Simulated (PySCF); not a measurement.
Isomers of C2H10Si2. All species are isolated molecules in the gas phase. One relaxed conformer stands for each flexible species; it need not be the lowest. Strings in code marks are SMILES.

Computed with PySCF with PBE0-D3(BJ)/def2-TZVP. 

| species | HOMO–LUMO gap (eV) | HOMO (eV) |
|---|---|---|
| `C[SiH2][SiH2]C` (C–Si–Si–C torsion 180°) | … | -7.70 |
| `C[SiH](C)[SiH3]` | 8.14 | -7.74 |
| `CC([SiH3])[SiH3]` | 8.60 | -8.30 |
| `CC[SiH2][SiH3]` (C–C–Si–Si torsion 59°) | 8.10 | -7.95 |
| `[SiH2](C[SiH3])C` (C–Si–C–Si torsion 61°) | … | -8.57 |
| `[SiH3]CC[SiH3]` (Si–C–C–Si torsion 180°) | 8.39 | … |

Question: Some entries are withheld; supply them.

Answer: 
- `C[SiH2][SiH2]C` (C–Si–Si–C torsion 180°), HOMO–LUMO gap (eV): 7.75
- `[SiH2](C[SiH3])C` (C–Si–C–Si torsion 61°), HOMO–LUMO gap (eV): 9.11
- `[SiH3]CC[SiH3]` (Si–C–C–Si torsion 180°), HOMO (eV): -8.01
